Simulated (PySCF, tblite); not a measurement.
Isomers of C3H9FSSi2. Calculated harmonic vibrations of the isolated species, GFN2-xTB (tblite), most abundant isotopes, no scaling. This tight-binding method is rough: wavenumbers can miss measured ones by several per cent, in bad cases by 10 to 20. Modes of hydrogen on silicon and sulfur can be 10 to 20 % off. One conformer each.

Electronic energies: PBE0/pcSseg-1 single points on the GFN2-xTB geometries (PySCF, gas phase).

```tsv
SMILES	electronic energy, lowest = 0 (kcal/mol)
F/C([SiH3])=C\C[SiH2]S	0.0
F[C@@]1([SiH3])C[SiH2]CS1	2.2
F[C@]1(C[SiH3])[SiH2]CS1	14.8
```

Question: How do GFN2-xTB zero-point energies change the relative energies?

Answer: 
| SMILES | ZPE (kcal/mol) | of it from modes above 1550 cm⁻¹ | electronic (kcal/mol) | with ZPE, lowest = 0 (kcal/mol) | lowest mode (cm⁻¹) | rings |
| --- | --- | --- | --- | --- | --- | --- |
| F/C([SiH3])=C\C[SiH2]S | 63.0 | 35.2 | 0.0 | 0.0 | 28 | 0 |
| F[C@@]1([SiH3])C[SiH2]CS1 | 65.3 | 33.6 | 2.2 | 4.5 | 56 | 1 |
| F[C@]1(C[SiH3])[SiH2]CS1 | 64.9 | 33.4 | 14.8 | 16.7 | 45 | 1 |

The zero-point energies span 2.3 kcal/mol, from `F/C([SiH3])=C\C[SiH2]S` to `F[C@@]1([SiH3])C[SiH2]CS1`. The order is unchanged.

Question: And how do the electronic energies of GFN2-xTB itself compare?

Answer: `F/C([SiH3])=C\C[SiH2]S` 0.0; `F[C@@]1([SiH3])C[SiH2]CS1` 4.8; `F[C@]1(C[SiH3])[SiH2]CS1` 15.1 kcal/mol, lowest = 0. Against the energies above, taken from the same isomer `F/C([SiH3])=C\C[SiH2]S`, the largest difference is 2.6 kcal/mol.

Question: What do entropy and thermal enthalpy add at 298.15 K and 1 bar (rigid rotor, harmonic oscillator, one conformer each)?

Answer: 
| SMILES | point group | symmetry number | S (cal/(mol K)) | H − H(0) (kcal/mol) | ZPE + H − H(0) − TS (kcal/mol) |
| --- | --- | --- | --- | --- | --- |
| F/C([SiH3])=C\C[SiH2]S | C1 | 1 | 110.5 | 7.95 | 38.0 |
| F[C@@]1([SiH3])C[SiH2]CS1 | C1 | 1 | 98.5 | 6.98 | 42.9 |
| F[C@]1(C[SiH3])[SiH2]CS1 | C1 | 1 | 100.3 | 7.12 | 42.1 |

Wall time of the runs with 16 atoms in the input: PBE0/pcSseg-1 NMR shielding in PySCF (3 runs), 35 to 54 s each. They ran on one thread of Arm Neoverse N1 or Intel Xeon. The times give a sense of scale. The hosts were shared with other jobs, which can slow a run.
